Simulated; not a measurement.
The scandium ion Sc+, 20 electrons, occupied as [Ar] 3d1 4s1 (the NIST ground configuration). Method: Dirac Kohn-Sham, LDA (Slater exchange, Perdew-Wang correlation), spin-unpolarised, spherical densities, point nucleus; open shells are shared between the two j in proportion to 2j + 1; speed of light set to 1370.36 atomic units (10 times the physical value, a model run); computed with a radial shooting solver on a logarithmic mesh with Libxc functionals.

Normalised radial functions P(r) = r R(r) (large component), r in bohr:

r         2p3/2    3s1/2
0.00822  0.0178   0.1383
0.01236  0.0385   0.1897
0.01874  0.0828   0.2486
0.02818  0.1700   0.2976
0.04237  0.3331   0.3065
0.06423  0.6168   0.2228
0.0966   1.0219   0.0051
0.1453   1.4712  -0.3171
0.2202   1.7400  -0.5535
0.3311   1.5528  -0.3788
0.498    0.9437   0.2860
0.7549   0.3256   0.9636
1.135    0.0528   0.9848
1.707    0.0029   0.4990
2.588    0.0000   0.1146
3.891    0.0000   0.0100
5.852    0.0000   0.0002
8.871    0.0000   0.0000
13.34    0.0000   0.0000

2p3/2: eigenvalue -394.56 eV, 0 radial nodes, <r> = 0.309 bohr, 90 % of the charge inside 0.509 bohr. 3s1/2: eigenvalue -61.172 eV, 2 radial nodes at r = 0.0973, 0.428 bohr, <r> = 1.08 bohr, 90 % of the charge inside 1.63 bohr.

Cost: the run behind this took 0.12 s of wall time on one thread (processor not recorded).
